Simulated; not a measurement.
Reactions of C$_{2}$H$_{6}$ClFGe (`C[CH2][GeH]([F])[Cl]`).

Gas-phase electronic energies from the program, PBE0-D4/def2-TZVP geometries. CBS: MP2 limit from def2 TZ/QZ plus the TZ coupled-cluster correction, frozen cores. Functionals use def2-TZVPP. For Ge outer-core shells are correlated without core-valence functions, which leaves a few kJ/mol of doubt a bond. Scalar relativity is left out up to krypton. One conformer a species, not always the lowest.

| reaction | CCSD(T)/CBS(def2) (kcal/mol) |
| --- | --- |
| `C[CH2][GeH]([F])[Cl]` → `CCF` + `[Cl][GeH]` | ? |
| `C[CH2][GeH]([F])[Cl]` + `C=NC=O` → `C=[N][GeH]([F])[Cl]` + `CCC=O` | -0.4 |
| `C[CH2][GeH]([F])[Cl]` + `CO[SiH](O)F` → `CO[SiH](F)OC` + `[CH3][GeH]([F])[Cl]` | 12.0 |
| `C[CH2][GeH]([F])[Cl]` → `C[CH](Cl)[GeH2][F]` | 35.0 |

Question: Fill in the missing values. (Best estimate.)

Answer: The calculation gave: `C[CH2][GeH]([F])[Cl]` → `CCF` + `[Cl][GeH]`: +60.7 kcal/mol.

Largest T1 diagnostic: 0.016, for `C=NC=O`.

Wall-clock times of runs on species here: PBE0-D4/def2-TZVP vibrational analysis (7 runs), 4.3 s to 1.8 min each. They ran on 2 to 4 threads of various Arm Neoverse and Intel Xeon processors (where recorded). Some shared hosts; development build.
